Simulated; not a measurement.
Saddle point of C2H8BN, singlet (C₂H₈BN ([CH3][B]([CH3])[NH2]) → CH₄BN ([CH3][B][NH]) + CH₄; bonds formed: C2–H4; bonds broken: B1–C2, N3–H4), PBE0-D4/def2-TZVP structure:

| atom | x (Å) | y (Å) | z (Å) |
| --- | --- | --- | --- |
| B1 | -0.0034 | -0.3684 | -0.3627 |
| C2 | 0.9996 | 0.6934 | 0.7699 |
| N3 | 0.8881 | -1.1142 | -1.0350 |
| H4 | 1.3783 | -0.1970 | -0.0995 |
| C5 | -1.5280 | -0.0682 | -0.1876 |
| H6 | 2.0880 | 0.7628 | 0.9147 |
| H7 | 0.6619 | 1.6804 | 0.4585 |
| H8 | 0.5752 | 0.4025 | 1.7292 |
| H9 | 0.6865 | -1.8035 | -1.7434 |
| H10 | -1.7704 | 0.9704 | -0.4313 |
| H11 | -1.8666 | -0.2445 | 0.8375 |
| H12 | -2.1093 | -0.7137 | -0.8504 |

Energies are electronic, without zero-point energy. Barriers and step energies count from the start structure reached by relaxing down the imaginary mode; all methods use the PBE0-D4 structures, on which another method's saddle can fall below an end. Basis: def2-TZVPP, with def2-QZVPP for the basis limit; cores frozen in the correlated methods. B3LYP uses VWN-RPA correlation. Extrapolation: Hartree–Fock as exp(−7.88 √X), correlation as X^−2.97.

```json
{"method": "SPW92", "barrier (kcal/mol)": "?", "step energy (kcal/mol)": "37.17"}
{"method": "PBE-D4", "barrier (kcal/mol)": "72.51", "step energy (kcal/mol)": "29.94"}
{"method": "BLYP-D4", "barrier (kcal/mol)": "75.61", "step energy (kcal/mol)": "24.86"}
{"method": "r2SCAN-D4", "barrier (kcal/mol)": "76.58", "step energy (kcal/mol)": "31.05"}
{"method": "B97M-V", "barrier (kcal/mol)": "80.21", "step energy (kcal/mol)": "29.91"}
{"method": "PBE0-D4", "barrier (kcal/mol)": "?", "step energy (kcal/mol)": "32.90"}
{"method": "B3LYP-D4", "barrier (kcal/mol)": "79.78", "step energy (kcal/mol)": "27.77"}
{"method": "r2SCAN0-D4", "barrier (kcal/mol)": "80.13", "step energy (kcal/mol)": "33.16"}
{"method": "BHLYP-D4", "barrier (kcal/mol)": "86.17", "step energy (kcal/mol)": "30.85"}
{"method": "CAM-B3LYP-D4", "barrier (kcal/mol)": "81.69", "step energy (kcal/mol)": "29.58"}
{"method": "wB97X-V", "barrier (kcal/mol)": "81.48", "step energy (kcal/mol)": "31.64"}
{"method": "wB97M-V", "barrier (kcal/mol)": "79.81", "step energy (kcal/mol)": "30.11"}
{"method": "B2PLYP", "barrier (kcal/mol)": "?", "step energy (kcal/mol)": "27.26"}
{"method": "PBE-QIDH", "barrier (kcal/mol)": "80.76", "step energy (kcal/mol)": "33.16"}
{"method": "RPA on PBE", "barrier (kcal/mol)": "80.17", "step energy (kcal/mol)": "28.29"}
{"method": "HF", "barrier (kcal/mol)": "95.76", "step energy (kcal/mol)": "28.22"}
{"method": "MP2", "barrier (kcal/mol)": "78.70", "step energy (kcal/mol)": "28.89"}
{"method": "CCSD", "barrier (kcal/mol)": "83.77", "step energy (kcal/mol)": "29.74"}
{"method": "CCSD(T)", "barrier (kcal/mol)": "80.76", "step energy (kcal/mol)": "29.18"}
```

Task: Fill in the withheld barriers. (Judge from chemistry; the value comes from the calculation.)

Result: The calculation gives: SPW92 69.71; PBE0-D4 77.93; B2PLYP 80.11 kcal/mol. Each is the energy of the saddle less that of the start structure, by the same method.

For comparison, the barrier by CCSD(T) at an estimated basis limit (MP2 extrapolated from triple and quadruple zeta, plus CCSD(T) − MP2 in triple zeta) is 80.54 kcal/mol.

The T1 diagnostic stays at or below 0.013.

Labels in which every atom is bracketed show which atoms are joined, not bond orders.

For scale, one of the runs: CCSD(T)/def2-TZVPP, 236 basis functions, launched by `dft run in.yaml --threads 4 --pin off --events-out ev --progress --plain --max-ram 9574MiB`. Time: 79 s of wall clock on 4 CPU threads of an Arm Neoverse V1; the host was shared. Peak host memory: 4.5 GiB.
